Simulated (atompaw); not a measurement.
Plane-wave convergence, PAW (atompaw) potential for tantalum (Ta)

tantalum, PAW, made with atompaw 4.2.0.5 (PBE, scalar-relativistic). Core [Xe] 4f14, reference 5d3 6s2 6p0. Waves: 6s (bound); 6s channel at 0.45 Ry; 6p (bound, empty); 6p channel at 0.55 Ry; 5d (bound); 5d channel at 1.55 Ry; 5f channel at -0.05 Ry. Local part: troulliermartins scheme with l = 4 at 1 Ry, radius 2.20 bohr. Core correction: smooth core density matched at 1.50 bohr. Augmentation charge: sinc compensation charge, radius 2.55 bohr; PAW radius 3.00 bohr; waves and projectors: bloechl.

The pseudo-atom Hamiltonian at the reference potential is diagonalised in spherical Bessel functions j_l(qr) that vanish at 20 bohr, with q² up to the cutoff. All-electron valence levels (Ry): 6s -0.4000, 6p -0.1022, 5d -0.2639.

Problem. How do the lowest levels (Ry) of each channel move with the cutoff, and are there ghosts?

Solution.

```
cutoff (Ry)     s #1     s #2     s #3     p #1     p #2     d #1    d #2    f #1    f #2  Σ f·Δε (mRy)
          8  -0.3980   0.0001   0.1044  -0.1021   0.0478  -0.0283  0.0707  0.1066  0.2233         710.9
         10  -0.3984  -0.0002   0.1038  -0.1021   0.0478  -0.0741  0.0650  0.1066  0.2233         572.9
         12  -0.3987  -0.0029   0.0844  -0.1021   0.0478  -0.1271  0.0615  0.1066  0.2233         413.1
         15  -0.5410  -0.3984   0.0006  -0.1022   0.0477  -0.1762  0.0594  0.1066  0.2233         266.4
         18  -1.1955  -0.3991   0.0001  -0.1022   0.0471  -0.2281  0.0578  0.1066  0.2233         109.3
         21  -1.3411  -0.3994   0.0000  -0.4316  -0.1022  -0.2473  0.0573  0.1066  0.2233          51.2
         25  -1.3681  -0.3997  -0.0001  -1.0685  -0.1022  -0.2573  0.0570  0.1066  0.2233          20.5
         30  -1.3719  -0.3999  -0.0001  -1.2993  -0.1022  -0.2628  0.0569  0.1066  0.2233           3.6
         35  -1.3962  -0.4000  -0.0001  -1.3333  -0.1022  -0.2638  0.0569  0.1066  0.2233           0.4
         40  -1.4245  -0.4000  -0.0001  -1.3337  -0.1022  -0.2638  0.0569  0.1066  0.2233           0.2
         45  -1.4365  -0.4000  -0.0001  -1.3379  -0.1022  -0.2639  0.0569  0.1066  0.2233           0.2
        400  -1.4471  -0.4000  -0.0001  -1.3488  -0.1022  -0.2639  0.0569  0.1066  0.2233           0.0
```

Result: ghost states, extra bound levels that the all-electron valence spectrum of the same l lacks: s at -19.7 eV, p at -18.4 eV (a true bound ghost makes a file unfit for plane-wave use); 10 mRy is reached at 30 Ry and 1 mRy at 35 Ry.

Cost: the atompaw run behind this took 22 s of wall time on one thread (processor not recorded).
